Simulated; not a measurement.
Born–Oppenheimer molecular dynamics of AlF₃H₆N₂ (12 atoms, charge 0, multiplicity 1). It starts at the highest image of a converged band. Of that band: The top lies less than 8 meV above the higher end, about what the thresholds resolve: that end is a shoulder or a very shallow well. A vibrational analysis at the climbing image gives one clearly imaginary mode, 355i cm⁻¹: a first-order saddle point.

Level of theory: RKS revPBE-D4/def2-SVP.

```yaml
ensemble: NVE (velocity Verlet)
time_step: 0.5 fs
steps_asked: 200
starting_velocities_drawn_for: 300 K
seed: 8840
```

Frames 1 fs apart, positions in Å, forces in eV/Å.

Velocities at 5.0 fs (Å/ps):

```
Al -2.24 -0.36 0.40
N 4.41 -3.10 1.64
F 0.70 -0.75 -3.93
F 1.59 6.63 3.30
H 5.97 1.62 17.14
F 1.01 -3.36 -2.25
H 1.37 -18.98 10.24
N -8.09 0.43 3.28
H 9.55 4.62 -16.07
H 7.15 3.88 -30.17
H 14.84 -1.67 -2.22
H 10.17 9.81 -3.79
```

```xyz
12
Properties=species:S:1:pos:R:3:forces:R:3 time_fs=5.0 energy_less_start_eV=0.078 T=240
Al -0.134 -1.694 0.475 0.26 -0.45 -0.54
N -1.032 -0.149 -0.367 -0.20 0.94 -0.35
F -0.087 -2.809 -0.821 -0.04 0.31 0.47
F -1.103 -1.998 1.812 -0.13 -0.13 0.20
H 1.497 0.952 0.368 0.09 0.16 -0.04
F 1.384 -0.994 0.836 -0.07 0.01 0.01
H -0.337 0.664 -0.253 -0.09 -0.35 -0.58
N 1.246 1.851 -0.063 0.10 -0.88 -0.04
H -1.883 0.219 0.084 -0.09 -0.37 0.12
H -1.287 -0.281 -1.374 0.41 0.13 0.60
H 1.297 1.883 -1.083 -0.16 0.31 0.32
H 0.656 2.468 0.479 -0.08 0.32 -0.17
12
Properties=species:S:1:pos:R:3:forces:R:3 time_fs=6.0 energy_less_start_eV=0.115 T=212
Al -0.137 -1.694 0.475 0.32 -0.53 -0.61
N -1.027 -0.152 -0.366 -0.38 0.46 -1.38
F -0.087 -2.809 -0.825 -0.05 0.35 0.53
F -1.101 -1.992 1.815 -0.15 -0.14 0.22
H 1.504 0.954 0.385 0.01 0.43 -0.18
F 1.385 -0.997 0.834 -0.09 0.01 0.01
H -0.336 0.644 -0.246 0.19 0.02 -0.55
N 1.238 1.851 -0.060 0.35 -1.36 -0.31
H -1.874 0.222 0.069 -0.40 -0.25 0.29
H -1.278 -0.277 -1.400 0.60 0.20 1.42
H 1.311 1.883 -1.083 -0.16 0.31 0.55
H 0.666 2.479 0.474 -0.25 0.53 0.00
12
Properties=species:S:1:pos:R:3:forces:R:3 time_fs=7.0 energy_less_start_eV=0.136 T=196
Al -0.139 -1.695 0.476 0.38 -0.59 -0.65
N -1.023 -0.155 -0.365 -0.53 0.07 -1.86
F -0.086 -2.810 -0.828 -0.06 0.38 0.59
F -1.100 -1.985 1.819 -0.16 -0.16 0.23
H 1.510 0.961 0.400 -0.02 0.53 -0.23
F 1.386 -1.000 0.832 -0.11 0.00 0.00
H -0.333 0.624 -0.243 0.47 0.39 -0.47
N 1.230 1.850 -0.057 0.36 -1.50 -0.33
H -1.869 0.223 0.056 -0.58 -0.16 0.39
H -1.262 -0.270 -1.413 0.63 0.18 1.72
H 1.324 1.886 -1.079 -0.13 0.30 0.57
H 0.673 2.496 0.470 -0.24 0.56 0.05
12
Properties=species:S:1:pos:R:3:forces:R:3 time_fs=8.0 energy_less_start_eV=0.110 T=216
Al -0.141 -1.696 0.475 0.43 -0.63 -0.67
N -1.020 -0.157 -0.366 -0.64 -0.07 -1.73
F -0.086 -2.810 -0.832 -0.07 0.40 0.63
F -1.098 -1.979 1.823 -0.17 -0.17 0.23
H 1.516 0.973 0.413 0.00 0.45 -0.18
F 1.387 -1.004 0.829 -0.13 -0.01 0.00
H -0.325 0.607 -0.246 0.62 0.65 -0.36
N 1.222 1.848 -0.054 0.09 -1.24 -0.09
H -1.869 0.222 0.048 -0.52 -0.14 0.37
H -1.242 -0.262 -1.410 0.52 0.09 1.47
H 1.335 1.891 -1.069 -0.06 0.28 0.36
H 0.678 2.518 0.466 -0.06 0.37 -0.03
12
Properties=species:S:1:pos:R:3:forces:R:3 time_fs=9.0 energy_less_start_eV=0.060 T=254
Al -0.142 -1.697 0.475 0.47 -0.64 -0.67
N -1.016 -0.160 -0.368 -0.62 0.12 -0.97
F -0.085 -2.810 -0.835 -0.08 0.41 0.66
F -1.097 -1.972 1.826 -0.17 -0.18 0.22
H 1.523 0.989 0.424 0.09 0.22 -0.04
F 1.387 -1.007 0.827 -0.15 -0.01 0.00
H -0.312 0.597 -0.251 0.56 0.70 -0.23
N 1.215 1.845 -0.052 -0.38 -0.69 0.25
H -1.875 0.220 0.042 -0.26 -0.18 0.26
H -1.216 -0.253 -1.393 0.28 -0.06 0.69
H 1.346 1.900 -1.055 0.05 0.27 0.02
H 0.682 2.543 0.461 0.20 0.06 -0.18
12
Properties=species:S:1:pos:R:3:forces:R:3 time_fs=10.0 energy_less_start_eV=0.038 T=271
Al -0.144 -1.698 0.474 0.50 -0.62 -0.66
N -1.013 -0.162 -0.371 -0.40 0.53 0.29
F -0.084 -2.810 -0.837 -0.09 0.40 0.68
F -1.096 -1.966 1.830 -0.16 -0.18 0.20
H 1.530 1.007 0.435 0.23 -0.08 0.15
F 1.388 -1.010 0.825 -0.16 -0.02 0.00
H -0.293 0.593 -0.259 0.30 0.55 -0.10
N 1.207 1.842 -0.049 -0.89 -0.11 0.47
H -1.883 0.215 0.039 0.09 -0.25 0.11
H -1.187 -0.245 -1.369 -0.04 -0.23 -0.53
H 1.357 1.911 -1.042 0.18 0.25 -0.31
H 0.689 2.569 0.455 0.43 -0.24 -0.28
12
Properties=species:S:1:pos:R:3:forces:R:3 time_fs=11.0 energy_less_start_eV=0.052 T=261
Al -0.145 -1.699 0.474 0.51 -0.58 -0.63
N -1.011 -0.164 -0.373 -0.04 0.98 1.51
F -0.084 -2.810 -0.839 -0.09 0.38 0.68
F -1.095 -1.960 1.834 -0.15 -0.19 0.17
H 1.539 1.024 0.447 0.37 -0.28 0.30
F 1.389 -1.014 0.823 -0.16 -0.03 0.00
H -0.272 0.595 -0.268 -0.05 0.31 0.02
N 1.199 1.839 -0.045 -1.27 0.27 0.42
H -1.889 0.209 0.037 0.36 -0.28 -0.03
H -1.159 -0.239 -1.351 -0.32 -0.38 -1.72
H 1.370 1.924 -1.031 0.30 0.21 -0.44
H 0.699 2.592 0.447 0.54 -0.41 -0.27
12
Properties=species:S:1:pos:R:3:forces:R:3 time_fs=12.0 energy_less_start_eV=0.048 T=264
Al -0.147 -1.701 0.472 0.50 -0.51 -0.60
N -1.008 -0.166 -0.374 0.31 1.24 1.87
F -0.083 -2.809 -0.841 -0.10 0.35 0.67
F -1.093 -1.954 1.838 -0.13 -0.20 0.13
H 1.552 1.039 0.463 0.42 -0.28 0.32
F 1.389 -1.017 0.820 -0.15 -0.03 0.00
H -0.251 0.599 -0.277 -0.38 0.09 0.14
N 1.190 1.836 -0.042 -1.41 0.26 0.09
H -1.893 0.200 0.035 0.47 -0.24 -0.12
H -1.133 -0.236 -1.349 -0.45 -0.43 -2.09
H 1.386 1.939 -1.024 0.38 0.14 -0.29
H 0.715 2.612 0.435 0.52 -0.39 -0.13
12
Properties=species:S:1:pos:R:3:forces:R:3 time_fs=13.0 energy_less_start_eV=-0.001 T=301
Al -0.148 -1.703 0.471 0.49 -0.44 -0.54
N -1.006 -0.166 -0.374 0.62 1.26 1.05
F -0.083 -2.809 -0.843 -0.10 0.31 0.65
F -1.093 -1.948 1.842 -0.11 -0.21 0.09
H 1.569 1.051 0.480 0.38 -0.05 0.18
F 1.390 -1.021 0.818 -0.14 -0.04 0.00
H -0.234 0.605 -0.284 -0.63 -0.06 0.23
N 1.179 1.833 -0.038 -1.27 -0.10 -0.38
H -1.892 0.188 0.032 0.39 -0.14 -0.13
H -1.112 -0.237 -1.366 -0.43 -0.39 -1.32
H 1.405 1.956 -1.020 0.40 0.04 0.05
H 0.735 2.628 0.423 0.40 -0.18 0.11
12
Properties=species:S:1:pos:R:3:forces:R:3 time_fs=14.0 energy_less_start_eV=-0.046 T=336
Al -0.149 -1.705 0.470 0.48 -0.35 -0.47
N -1.002 -0.166 -0.374 0.93 1.08 -0.35
F -0.083 -2.808 -0.844 -0.10 0.26 0.62
F -1.092 -1.942 1.846 -0.08 -0.21 0.04
H 1.590 1.063 0.500 0.24 0.29 -0.04
F 1.390 -1.024 0.816 -0.12 -0.04 0.01
H -0.222 0.610 -0.289 -0.76 -0.13 0.29
N 1.168 1.830 -0.035 -0.99 -0.64 -0.80
H -1.888 0.175 0.028 0.14 0.01 -0.08
H -1.095 -0.243 -1.395 -0.36 -0.28 -0.01
H 1.428 1.973 -1.015 0.37 -0.07 0.43
H 0.760 2.642 0.411 0.26 0.10 0.36
12
Properties=species:S:1:pos:R:3:forces:R:3 time_fs=15.0 energy_less_start_eV=-0.061 T=348
Al -0.149 -1.707 0.468 0.47 -0.26 -0.38
N -0.999 -0.165 -0.374 1.19 0.81 -1.57
F -0.082 -2.807 -0.845 -0.10 0.20 0.58
F -1.091 -1.936 1.850 -0.05 -0.22 -0.02
H 1.613 1.078 0.519 0.08 0.59 -0.27
F 1.391 -1.028 0.814 -0.11 -0.05 0.02
H -0.218 0.613 -0.291 -0.78 -0.12 0.32
N 1.157 1.826 -0.032 -0.72 -1.06 -1.02
H -1.882 0.163 0.022 -0.17 0.16 0.00
H -1.082 -0.251 -1.425 -0.31 -0.17 1.11
H 1.455 1.989 -1.006 0.32 -0.17 0.69
H 0.787 2.658 0.403 0.19 0.29 0.53
12
Properties=species:S:1:pos:R:3:forces:R:3 time_fs=16.0 energy_less_start_eV=-0.082 T=365
Al -0.150 -1.710 0.466 0.47 -0.17 -0.26
N -0.994 -0.163 -0.374 1.27 0.53 -2.23
F -0.082 -2.806 -0.846 -0.11 0.14 0.53
F -1.090 -1.931 1.854 -0.02 -0.22 -0.09
H 1.636 1.098 0.536 -0.05 0.76 -0.42
F 1.391 -1.031 0.811 -0.11 -0.07 0.02
H -0.222 0.616 -0.290 -0.69 -0.05 0.32
N 1.144 1.822 -0.030 -0.58 -1.12 -0.97
H -1.878 0.152 0.017 -0.39 0.25 0.06
H -1.071 -0.260 -1.444 -0.28 -0.07 1.72
H 1.485 2.004 -0.991 0.28 -0.24 0.76
H 0.816 2.676 0.400 0.21 0.26 0.55
```

Of the whole run (100 fs, mean temperature of the second half 293 K): The conserved energy stayed within 0.22 meV per atom of its start (net change 0.046 meV per atom), so the integration is sound. A run of 0.1 ps of so small a system gives no equilibrium averages. The orbitals stay closed-shell, which can raise the energy where a bond breaks towards radicals; this wasn't checked here.

Time of the run: 6.7 min on 2 threads of Arm Neoverse V2 (shared host), peak memory 0.14 GiB.
